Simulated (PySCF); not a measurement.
Ground-state electric properties of a mixed set of molecules.

All values: CAM-B3LYP/def2-SVPD (PySCF) at PBE0-D3(BJ)/def2-SVP geometries, gas phase, one conformer each. Core orbitals are frozen in the response; Δα² is half the sum of the squared differences of the principal polarisabilities. The calculation is non-relativistic, for germanium too.

Problem. Rank by polarisability anisotropy Δα, lowest first.
A. `[CH2:1]=[C:2]1[CH2:3][CH2:4][CH2:5]1` with C1–C2–C3–C4 -162°, C2–C3–C4–C5 -12°, C3–C4–C5–C2 12°, C1–C2–C5–C4 162°
B. `[CH3:1][O:2][C@@H:3]1[CH2:4][GeH2:5][CH2:6][C@H:7]1[F:8]` with C1–O2–C3–C4 -168°, O2–C3–C4–Ge5 -79°, C3–C4–Ge5–C6 -16°, C4–Ge5–C6–C7 -13°, Ge5–C6–C7–F8 -78°
C. `[OH:1][BH:2][F:3]` with H–O1–B2–F3 180°
D. pentacarbon monoxide (`[C-]#CC#CC#[O+]`)
E. `N(=C)C#N` (N-cyanomethanimine)
F. `[CH3:1][C:2](=[O:3])[c:4]1[cH:5][n:6][s:7][cH:8]1` with C1–C2–C4–C5 0°

Solution. C (0.87 Å³), B (2.75 Å³), A (3.56 Å³), E (4.88 Å³), F (7.53 Å³), D (19.71 Å³).

Problem. Rank by dipole moment, lowest first.
A. pentacarbon monoxide (`[C-]#CC#CC#[O+]`)
B. `[CH3:1][O:2][C@@H:3]1[CH2:4][GeH2:5][CH2:6][C@H:7]1[F:8]` with C1–O2–C3–C4 -168°, O2–C3–C4–Ge5 -79°, C3–C4–Ge5–C6 -16°, C4–Ge5–C6–C7 -13°, Ge5–C6–C7–F8 -78°
C. `[CH3:1][C:2](=[O:3])[c:4]1[cH:5][n:6][s:7][cH:8]1` with C1–C2–C4–C5 0°
D. `[OH:1][BH:2][F:3]` with H–O1–B2–F3 180°
E. `[CH2:1]=[C:2]1[CH2:3][CH2:4][CH2:5]1` with C1–C2–C3–C4 -162°, C2–C3–C4–C5 -12°, C3–C4–C5–C2 12°, C1–C2–C5–C4 162°
F. N-cyanomethanimine (`C=NC#N`)

Solution. E (0.58 D), C (1.11 D), B (1.84 D), D (2.53 D), A (3.63 D), F (4.67 D).

Problem. Rank by vertical ionisation energy (ΔSCF), lowest first.
A. `OBF` (BFH2O)
B. `O(C)[C@@H]1[CH2][GeH2][CH2][C@H]1F` (C5H11FGeO)
C. `C=C1CCC1` (C5H8)
D. `C=NC#N` (C2H2N2)

Solution. C (9.22 eV), B (9.81 eV), D (11.04 eV), A (13.10 eV).

All values together:

```csv
SMILES,formula,μ (D),HOMO (eV),LUMO (eV),α (Å³),Δα (Å³),electrons,α per electron (Å³),ΔSCF removal energy (eV)
OBF,BFH2O,2.53,-11.53,0.72,3.05,0.87,24,0.127,13.10
CO[C@@H]1[CH2][GeH2][CH2][C@H]1F,C5H11FGeO,1.84,-9.10,1.11,13.69,2.75,90,0.152,9.81
C=NC#N,C2H2N2,4.67,-9.94,-1.43,5.55,4.88,28,0.198,11.04
C=C1CCC1,C5H8,0.58,-8.35,1.28,8.85,3.56,38,0.233,9.22
CC(=O)c1cnsc1,C5H5NOS,1.11,-9.17,-0.86,12.50,7.53,66,0.189,–
[C-]#CC#CC#[O+],C5O,3.63,-9.54,-2.92,11.74,19.71,38,0.309,–
```

Conformers: `[OH:1][BH:2][F:3]` with H–O1–B2–F3 180°; `[CH3:1][O:2][C@@H:3]1[CH2:4][GeH2:5][CH2:6][C@H:7]1[F:8]` with C1–O2–C3–C4 -168°, O2–C3–C4–Ge5 -79°, C3–C4–Ge5–C6 -16°, C4–Ge5–C6–C7 -13°, Ge5–C6–C7–F8 -78°; `[CH2:1]=[C:2]1[CH2:3][CH2:4][CH2:5]1` with C1–C2–C3–C4 -162°, C2–C3–C4–C5 -12°, C3–C4–C5–C2 12°, C1–C2–C5–C4 162°; `[CH3:1][C:2](=[O:3])[c:4]1[cH:5][n:6][s:7][cH:8]1` with C1–C2–C4–C5 0°.

A dash marks a removal energy that wasn't run or isn't settled.

Problem. How closely does the mean polarisability follow the number of electrons in this set?

Solution. The correlation coefficient is 0.83; α per electron runs from 0.127 to 0.309 Å³.

Cost: 6 timed runs behind this (TDDFT CAM-B3LYP/def2-SVPD; inputs of 5 to 19 atoms) took 17 s to 8.4 min of wall time each (median 34 s), on one thread of Arm Neoverse V1 or Intel Xeon Platinum 8488C (where recorded). Some hosts were shared with other jobs, which can slow a run.
